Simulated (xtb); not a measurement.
xtb was given this input:
```
$ xtb mol.xyz --gfn 1 --uhf 1 --json

# file mol.xyz
14

C      1.65976568    -0.94200713    -0.15316346
C      0.79434405     0.14846511     0.13409617
O      1.20802231     1.20512703     0.61524242
N     -0.55375410    -0.02185898    -0.12037189
C     -1.46771921     1.00555948     0.30337301
C     -1.12854011    -1.21496915    -0.68598781
H      1.31825804    -1.92677478    -0.40461224
H      2.71033890    -0.79143733     0.01272719
H     -2.06699405     1.35635046    -0.54033177
H     -2.13777724     0.63240220     1.08330828
H     -0.87815217     1.83123658     0.69893060
H     -0.57182946    -1.53955070    -1.56552403
H     -1.15861846    -2.03536458     0.03950843
H     -2.15022780    -0.99715512    -0.99325006
```

Q: What does this run give for the dipole moment, Mulliken partial charges in atom order, total energy?

A: 
The dipole moment is 5.63 D, the Mulliken partial charges in atom order are C1 -0.09, C2 0.45, O3 -0.58, N4 -0.25, C5 0.06, C6 0.05, H7 0.04, H8 0.07, H9 0.03, H10 0.03, H11 0.08, H12 0.04, H13 0.04, H14 0.04 and the total energy comes out as -20.5865 Eh.
